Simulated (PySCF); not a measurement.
# 15N chemical shifts

- geometry: GFN2-xTB
- σ from GIAO-PBE0/pcSseg-1
- code: PySCF
- equivalent nuclei averaged, single conformer, in vacuum, non-relativistic

Shieldings were converted by a linear fit to measured shifts: 15N (scatter 6.3 ppm rms vs CH3NO2, solution or neat liquid). Occasional misses reach two or three times the rms, and more in compound classes unlike the fitted ones.

Q: Give the 15N shifts of `C=CCN1CCCN1C`, `CC(C)C1=NNC[C@H]1C`, `C/C=C/[C@H]1CC[SiH2]N1`, `CCN1C[C@@H](C)C(C)=N1`, `O=CN1CCC[Si@@H]1O`, `C=CCN1CCC[SiH2]1`, `C1CCN(NC2CC2)C1`, `C=C[Si@@H]1C[C@H]1N(C)C`.

A: 
| compound | environment | δ (ppm) |
| --- | --- | --- |
| [CH2:1]=[CH:2][CH2:3][N:4]1[CH2:5][CH2:6][CH2:7][N:8]1[CH3:9] | N4: nitrogen bonded to O or N | -272.3 |
| [CH2:1]=[CH:2][CH2:3][N:4]1[CH2:5][CH2:6][CH2:7][N:8]1[CH3:9] | N8: nitrogen bonded to O or N | -282.6 |
| [CH3:1][CH:2]([CH3:3])[C:4]1=[N:5][NH:6][CH2:7][C@H:8]1[CH3:9] | N5: imine nitrogen | -51.8 |
| [CH3:1][CH:2]([CH3:3])[C:4]1=[N:5][NH:6][CH2:7][C@H:8]1[CH3:9] | N6: nitrogen bonded to O or N | -265.3 |
| C/C=C/[C@H]1CC[SiH2]N1 | nitrogen bonded to C, Si, H, in a 5-membered ring | -354.6 |
| [CH3:1][CH2:2][N:3]1[CH2:4][C@@H:5]([CH3:6])[C:7]([CH3:8])=[N:9]1 | N9: imine nitrogen | -46.3 |
| [CH3:1][CH2:2][N:3]1[CH2:4][C@@H:5]([CH3:6])[C:7]([CH3:8])=[N:9]1 | N3: nitrogen bonded to O or N | -262.2 |
| O=CN1CCC[Si@@H]1O | amide-type nitrogen | -248.6 |
| C=CCN1CCC[SiH2]1 | nitrogen bonded to 2 C, Si, in a 5-membered ring | -363.3 |
| [CH2:1]1[CH2:2][CH2:3][N:4]([NH:5][CH:6]2[CH2:7][CH2:8]2)[CH2:9]1 | N5: nitrogen bonded to O or N | -267.4 |
| [CH2:1]1[CH2:2][CH2:3][N:4]([NH:5][CH:6]2[CH2:7][CH2:8]2)[CH2:9]1 | N4: nitrogen bonded to O or N | -299.1 |
| C=C[Si@@H]1C[C@H]1N(C)C | amine nitrogen | -348.4 |

Run times: 8 timed runs behind this (PBE0/pcSseg-1 NMR shielding; inputs of 17 to 23 atoms) took 34 s to 2 min of wall time each (median 71 s), on one thread of various AMD EPYC, Arm Neoverse and Intel Xeon processors (where recorded). Some hosts were shared, so the times are rough.
